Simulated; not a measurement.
Reactions of AlH₃S₃, SMILES `[SH][Al]([SH])[SH]`.

Isolated molecules relaxed with PBE0-D4/def2-TZVP; ΔE leaves out vibrations. CCSD(T)/CBS is the MP2 limit (def2-TZVPP, def2-QZVPP) plus CCSD(T) − MP2 in def2-TZVPP, frozen cores. This one scheme is used for every species, atoms too. Functionals use def2-TZVPP. B3LYP here is the variant with VWN-RPA as its local correlation; programs differ in this. Open shells (•) are unrestricted, without spin–orbit coupling. Spin–orbit coupling would lower the free atoms: a little for Al, S. For Br outer-core shells are correlated without core-valence functions, so the limit isn't a true one: a few kJ/mol of doubt a bond, and 10 to 20 or more in all where bonds break to atoms. Scalar relativity is left out up to krypton. Each species was taken in one conformer, which may not be the lowest.

```
                                                            reaction  B3LYP-D4 (kJ/mol)  PBE-D4 (kJ/mol)
            `[SH][Al]([SH])[SH]` + NH₃ → `[NH2][Al]([SH])[SH]` + H₂S                 22               30
    `[SH][Al]([SH])[SH]` + silanol → `[SiH3][O][Al]([SH])[SH]` + H₂S                -52              -35
                    `[SH][Al]([SH])[SH]` → `[SH][Al][SH]`• + `[SH]`•                380              387
              `[SH][Al]([SH])[SH]` + H–F → `[F][Al]([SH])[SH]` + H₂S                -74              -62
             `[SH][Al]([SH])[SH]` + HBr → `[SH][Al]([SH])[Br]` + H₂S                -49              -44
                            `[SH][Al]([SH])[SH]` → Al• + 3 H• + 3 S•               2087             2131
`[SH][Al]([SH])[SH]` + `N[Si]Br` → `[NH2][Al]([SH])[SH]` + `S[Si]Br`                 30               28
             `[SH][Al]([SH])[SH]` + HCl → `[SH][Al]([SH])[Cl]` + H₂S                -52              -46
           `[SH][Al]([SH])[SH]` + CH₃OH → `C[O][Al]([SH])[SH]` + H₂S                -26              -13
                   `[SH][Al]([SH])[SH]` + H₂ → `[SH][AlH][SH]` + H₂S                 88               92
```

(1) Give the CCSD(T)/CBS values in the same order. (An estimate is asked.)

Largest T1 diagnostic: 0.018, for Al•.

Answers

(1) The program gave: 24, -48, 404, -68, -51, 2123, 31, -51, -21, 92 kJ/mol.

Wall-clock times of runs on species here (2 to 10 atoms): PBE-D4/def2-TZVPP single point (20 runs), 0.1 to 3.8 s each on 2 to 4 threads; B3LYP-D4/def2-TZVPP single point (20 runs), 0.1 to 8 s each on 2 to 4 threads; MP2/def2-QZVPP single point (9 runs), 4.3 to 22 s each on 2 to 4 threads, plus one NVIDIA H100 GPU for one of the runs; PBE0-D4/def2-TZVP vibrational analysis (19 runs), 0.15 s to 2.8 min each on 2 to 4 threads. They ran on various AMD EPYC, Arm Neoverse and Intel Xeon processors (where recorded). Some hosts and some GPUs were shared, and the program was a development build.
